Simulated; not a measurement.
The numbers below are computed, except where a source is named.
Fr30+, configuration [Kr] 4d10 4f11.

Level of theory: scalar-relativistic Kohn-Sham, PBE, spin-polarised, spherical densities, finite nucleus; open shells are filled with parallel spins first (spin-orbit coupling, left out, can overturn this in heavy ions); Fermi nuclear charge, rms radius 5.6951 fm (a radial shooting solver on a logarithmic mesh with Libxc functionals).

Energy parts (Ry):
| part | energy |
|---|---|
| total | -47638.2324 |
| kinetic | 54906.9579 |
| electron-nucleus | -115679.6820 |
| Hartree | 13917.7520 |
| exchange-correlation | -783.2604 |

Orbitals (lengths in bohr, moments of r in powers of bohr):
| orbital | occ. | eigenvalue (Ry) | <r> |
|---|---|---|---|
| 1s up | 1 | -7515.751 | 0.01480 |
| 1s down | 1 | -7515.752 | 0.01480 |
| 2s up | 1 | -1431.209 | 0.06221 |
| 2s down | 1 | -1431.200 | 0.06221 |
| 2p up | 3 | -1221.115 | 0.05717 |
| 2p down | 3 | -1221.107 | 0.05717 |
| 3s up | 1 | -403.7332 | 0.1602 |
| 3s down | 1 | -403.4745 | 0.1602 |
| 3p up | 3 | -344.4245 | 0.1631 |
| 3p down | 3 | -344.1555 | 0.1631 |
| 3d up | 5 | -288.5639 | 0.1480 |
| 3d down | 5 | -288.3573 | 0.1479 |
| 4s up | 1 | -145.7455 | 0.3439 |
| 4s down | 1 | -145.3585 | 0.3440 |
| 4p up | 3 | -125.8159 | 0.3651 |
| 4p down | 3 | -125.4519 | 0.3654 |
| 4d up | 5 | -104.4197 | 0.3747 |
| 4d down | 5 | -104.0603 | 0.3751 |
| 4f up | 7 | -81.62722 | 0.3633 |
| 4f down | 4 | -81.22377 | 0.3641 |
| 5s up | 0 | -71.54573 | 0.6529 |
| 5s down | 0 | -71.36839 | 0.6539 |
| 5p up | 0 | -63.98264 | 0.6986 |
| 5p down | 0 | -63.82764 | 0.6997 |
| 5d up | 0 | -55.33845 | 0.7441 |
| 5d down | 0 | -55.19718 | 0.7454 |

The highest occupied level is 4f down at -1105.1 eV. The density falls to 0.001 e/bohr^3 at r = 1.17 bohr. The electron density at the nucleus is 4.452e+06 e/bohr^3 (large components only). Summed over all electrons, <r^2> = 4.995 bohr^2, which gives a Langevin (diamagnetic) susceptibility term of -3.96 x 10^-6 cm^3/mol. The spin density at the nucleus is -36.30 e/bohr^3 (1s 0.11, 2s -7.10, 3s -68.21, 4s 38.91).

Cost: the run behind this needed 0.3 s of wall time on one thread (processor not recorded).
